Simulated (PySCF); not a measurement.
## NMR parameters of [(Me)3Ti]2S

[(Me)3Ti]2S, C6H18STi2, point group C1.

Geometry:
| atom | x (Å) | y (Å) | z (Å) |
| --- | --- | --- | --- |
| Ti1 | 1.224 | -1.324 | -0.026 |
| C2 | 1.911 | -3.171 | -0.563 |
| C3 | 1.526 | -0.133 | -1.669 |
| C4 | 2.414 | -0.635 | 1.493 |
| S5 | -0.978 | -1.486 | 0.536 |
| Ti6 | -1.648 | 0.676 | 0.287 |
| C7 | -2.066 | 1.149 | -1.662 |
| C8 | -0.286 | 2.034 | 0.999 |
| C9 | -3.378 | 0.979 | 1.328 |
| H10 | 1.777 | -3.888 | 0.264 |
| H11 | 1.354 | -3.522 | -1.448 |
| H12 | 2.984 | -3.086 | -0.811 |
| H13 | 2.606 | -0.183 | -1.899 |
| H14 | 0.956 | -0.546 | -2.518 |
| H15 | 1.243 | 0.921 | -1.515 |
| H16 | 2.971 | -1.492 | 1.911 |
| H17 | 3.134 | 0.101 | 1.093 |
| H18 | 1.814 | -0.167 | 2.291 |
| H19 | -2.446 | 2.185 | -1.706 |
| H20 | -2.840 | 0.458 | -2.039 |
| H21 | -1.165 | 1.061 | -2.291 |
| H22 | -0.415 | 2.086 | 2.094 |
| H23 | 0.768 | 1.804 | 0.774 |
| H24 | -0.543 | 3.015 | 0.559 |
| H25 | -3.241 | 0.695 | 2.385 |
| H26 | -3.640 | 2.050 | 1.264 |
| H27 | -4.189 | 0.375 | 0.888 |

GIAO calculations in PySCF on the PBE0-D3(BJ)/def2-SVP structure: isolated species, non-relativistic, equivalent atoms averaged; basis pcSseg-1 (pcSseg-2 on Ti).

(1) Give the isotropic shieldings (ppm) with B3LYP, PBE, PBE0.

(2) And the chemical shifts, against references computed in the same way?

(3) Which part of the shielding of Ti1/Ti6 depends on the functional?

## Answers

(1) 
| atoms | environment | B3LYP | PBE | PBE0 |
| --- | --- | --- | --- | --- |
| Ti1/Ti6 | Ti bonded to 3 C, S | -2231 | -2219 | -2171 |
| S5 | sulfur bonded to 2 Ti | -392 | -383 | -322 |
| C2/C3/C4/C7/C8/C9 | carbon bonded to Ti, 3 H | 104.5 | 107.9 | 109.4 |
| H10/H11/H12/H13/H14/H15/H16/H17/H18/H19/H20/H21/H22/H23/H24/H25/H26/H27 | hydrogen on a carbon bonded to Ti | 29.26 | 28.90 | 29.12 |
| HOMO–LUMO gap (eV) | – | 4.89 | 3.06 | 5.37 |

(2) 
```
                                                                  atoms  nucleus, reference  B3LYP   PBE  PBE0
                                                                Ti1/Ti6    $^{49}$Ti, TiCl4   1230  1232  1231
                                                                     S5       $^{33}$S, CS2    877   874   817
                                                      C2/C3/C4/C7/C8/C9       $^{13}$C, TMS   74.8  72.1  75.0
H10/H11/H12/H13/H14/H15/H16/H17/H18/H19/H20/H21/H22/H23/H24/H25/H26/H27        $^{1}$H, TMS   2.12  2.30  2.15
```

(3) Diamagnetic: B3LYP 1611, PBE 1612, PBE0 1611 ppm; paramagnetic: B3LYP -3843, PBE -3832, PBE0 -3781 ppm. The diamagnetic part, set mainly by inner electrons, hardly moves; the paramagnetic part goes with low-lying magnetically allowed excitations and carries the spread.

Wall-clock times with 27 atoms in the input: B3LYP/pcSseg-1 Ti:pcSseg-2 NMR shielding, 81 s; PBE/pcSseg-1 Ti:pcSseg-2 NMR shielding, 1.8 min; PBE0/pcSseg-1 Ti:pcSseg-2 NMR shielding, 2 min. They ran on 2 threads of Intel Xeon Platinum 8559C. The times give a sense of scale, and aren't a controlled comparison. The hosts were shared with other jobs, which can slow a run.
